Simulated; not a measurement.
Compare A (`NC/N=C/[SiH3]`) with its isomer B (`C[SiH2]C(=N)N`).

Computed with an electronic-structure code on PBE0-D4/def2-TZVP structures; ΔE is electronic, products minus reactants. CBS: MP2 limit from def2 TZ/QZ plus the TZ coupled-cluster correction, frozen cores. Functionals use def2-TZVPP. B3LYP here is the variant with VWN-RPA as its local correlation; programs differ in this. Each species was taken in one conformer, which may not be the lowest.

(1) Which is lower in electronic energy at CCSD(T)/CBS, and by how much? (Best estimate.)

(2) Give E(B) − E(A) in kcal/mol with CCSD/def2-TZVPP, CCSD(T)/def2-TZVPP, B2PLYP, r2SCAN-D4, PBE-D4, ωB97M-V, B3LYP. (An estimate is asked.)

Largest T1 diagnostic: 0.013.

Results:

(1) The calculation gave: B, by 28.7 kcal/mol.

(2) Computed: CCSD/def2-TZVPP -27.6, CCSD(T)/def2-TZVPP -28.0, B2PLYP -29.5, r2SCAN-D4 -32.8, PBE-D4 -31.7, ωB97M-V -30.6, B3LYP -29.3. None reverses the order clearly.

The D4 term adds −0.9 kcal/mol with B3LYP and −0.5 kcal/mol with PBE0; it sums over pairs of atoms, weighted by their polarisabilities, and B3LYP, whose exchange is more repulsive, gets the larger term. In def2-TZVPP, CCSD(T) changes the Hartree–Fock value by −1.8 kcal/mol (the triples alone add −0.4 kcal/mol) and MP2 changes it by −3.9 kcal/mol.

Wall times of runs on species here (13 atoms): PBE-D4/def2-TZVPP single point (2 runs), 2.8 s each; r2SCAN-D4/def2-TZVPP single point (2 runs), 5 s each; wB97M-V/def2-TZVPP single point (2 runs), 12 to 13 s each; CCSD(T)/def2-TZVPP single point (2 runs), 3.6 to 3.7 min each. They ran on 4 threads of Arm Neoverse V1. The hosts were shared, and the program was a development build.
